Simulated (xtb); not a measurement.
Al(Cl)(Br)(vinyl) (C2H3AlBrCl), SMILES [Cl][Al]([CH]=C)[Br]. All values are semi-empirical tight-binding results from xtb (GFN2-xTB unless named), good for trends rather than for accurate numbers. Geometry: GFN2-xTB. The structure was generated by enumeration; whether it is a known compound was not checked. The values are those of a single conformer.

For metal compounds this method's bond lengths and energies can be far off.

Task: Estimate the properties. (Estimate from the structure and the level; the computed values follow.)

Result: 
The point group as xtb finds it comes out as Cs and the orbital gap comes out as 4.08 eV. The zero-point energy is 27.1 kcal/mol and the G − E(el) at 298.15 K (modified RRHO) is 5.9 kcal/mol.
